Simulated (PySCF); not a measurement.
Predicted microwave data (PBE0-D3(BJ)/def2-SVP geometry optimisation, gas phase in PySCF) for one isomer of C4H11NSi:

- Rotational constants: A = 4450, B = 2123, C = 1564 MHz
- Dipole components: |μa| = 0.64 D, |μb| = 0.57 D, |μc| = 0.23 D
- Inertial defect: -28.58 u·Å²
- κ: -0.61

Task: Which candidate fits, each taken in the one conformer that was computed?
A. `[CH2:1]=[N:2][SiH2:3][CH2:4][CH2:5][CH3:6]` with C1–N2–Si3–C4 120°, N2–Si3–C4–C5 162°, Si3–C4–C5–C6 61°
B. `[CH2:1]=[N:2][Si@H:3]([CH3:4])[CH2:5][CH3:6]` with C1–N2–Si3–C4 -121°, N2–Si3–C5–C6 -58°
C. `[CH3:1][N:2]([SiH3:3])[CH:4]1[CH2:5][CH2:6]1` with C1–N2–C4–C5 -74°
D. `[CH3:1]/[CH:2]=[C:3](\[CH3:4])[SiH2:5][NH2:6]` with C2–C3–Si5–N6 -128°, C3–Si5–N6–H 62° and -155°

Result: C. It is CN([SiH3])C1CC1, an asymmetric top, point group C1. The candidates at the same level (rigid rotor, commonest isotopes):

```json
{"SMILES": "C=N[Si@H](C)CC", "A (MHz)": "2925", "B (MHz)": "2392", "C (MHz)": "1449", "μa (D)": "0.02", "μb (D)": "0.04", "μc (D)": "0.65", "Δ (u·Å²)": "-35.17", "point group": "C1", "rotor": "asymmetric top"}
{"SMILES": "CN([SiH3])C1CC1", "A (MHz)": "4450", "B (MHz)": "2123", "C (MHz)": "1564", "μa (D)": "0.64", "μb (D)": "0.57", "μc (D)": "0.23", "Δ (u·Å²)": "-28.58", "point group": "C1", "rotor": "asymmetric top"}
{"SMILES": "C=N[SiH2]CCC", "A (MHz)": "8324", "B (MHz)": "1192", "C (MHz)": "1136", "μa (D)": "0.17", "μb (D)": "0.39", "μc (D)": "1.09", "Δ (u·Å²)": "-39.95", "point group": "C1", "rotor": "near-prolate asymmetric top"}
{"SMILES": "C/C=C(\\C)[SiH2]N", "A (MHz)": "5337", "B (MHz)": "1492", "C (MHz)": "1300", "μa (D)": "0.07", "μb (D)": "0.18", "μc (D)": "1.03", "Δ (u·Å²)": "-44.74", "point group": "C1", "rotor": "near-prolate asymmetric top"}
```

`C/C=C(\C)[SiH2]N` has B 30 % too low; `C=N[SiH2]CCC` has A 87 % too high; `C=N[Si@H](C)CC` has A 34 % too low. No structure here is proved a minimum.

Timing: 4 timed runs behind this (PBE0-D3(BJ)/def2-SVP geometry optimisation; inputs of 17 atoms) took 37 s to 2.3 min of wall time each, on one thread (processor not recorded).
